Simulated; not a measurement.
Energy profile

The step: CH₃BF₂ ([CH3][B]([F])[F]) + H₂O → BHOF₂ ([OH][B]([F])[F]) + CH₄; bonds formed: B1–O6, C2–H5; bonds broken: B1–C2, H5–O6 (atoms numbered as in the saddle structure below).

```
atom    x (Å)    y (Å)    z (Å)
  B1  -0.0089  -0.7485   0.3020
  C2   0.6826   0.7583  -0.3620
  F3  -0.1633  -1.6596  -0.6938
  F4   0.7280  -1.1256   1.3600
  H5  -0.6244   0.5644   0.1023
  O6  -1.3841  -0.1815   0.7238
  H7   1.5143   0.1983  -0.7945
  H8   1.0811   1.4437   0.3851
  H9   0.2532   1.3180  -1.2004
 H10  -2.0786  -0.5674   0.1775
```

Electronic energies by CCSD(T) at an estimated basis limit (MP2 extrapolated from triple and quadruple zeta, plus CCSD(T) − MP2 in triple zeta), on PBE0-D4/def2-TZVP structures; CH5BF2O, singlet; no counterpoise correction. Computed with an electronic-structure code (basis: def2-TZVPP and def2-QZVPP); correlated methods freeze the cores. Extrapolation: Hartree–Fock as exp(−7.88 √X), correlation as X^−2.97.

Problem. Give the profile in kJ/mol, counted from the separated reactants. (An estimate is asked for; the value comes from the calculation.)

Solution. The calculation gives:
```json
{"point": "separated: CH3BF2 (linked as [CH3][B]([F])[F]; B1, C2, F3, F4, H7, H8, H9; singlet) + H2O (H5, O6, H10; singlet)", "kJ/mol": "0.0"}
{"point": "start structure", "kJ/mol": "-21.4"}
{"point": "saddle", "kJ/mol": "124.8"}
{"point": "end structure", "kJ/mol": "-122.3"}
{"point": "separated: BHOF2 (linked as [OH][B]([F])[F]; B1, F3, F4, O6, H10; singlet) + CH4 (C2, H5, H7, H8, H9; singlet)", "kJ/mol": "-117.0"}
```

No T1 diagnostic of these runs exceeds 0.013.

The step is the kind of ligand exchange by which a precursor binds to a hydroxyl group, or is hydrolysed, in atomic layer deposition of oxides.

For scale, one of the runs: CCSD(T)/def2-TZVPP, 225 basis functions, launched by `dft run in.yaml --threads 4 --pin off --events-out ev --progress --plain --max-ram 9574MiB`. Hardware: 4 CPU threads of an Intel Xeon, shared host. Wall time 2.3 min; peak host memory 4.1 GiB.
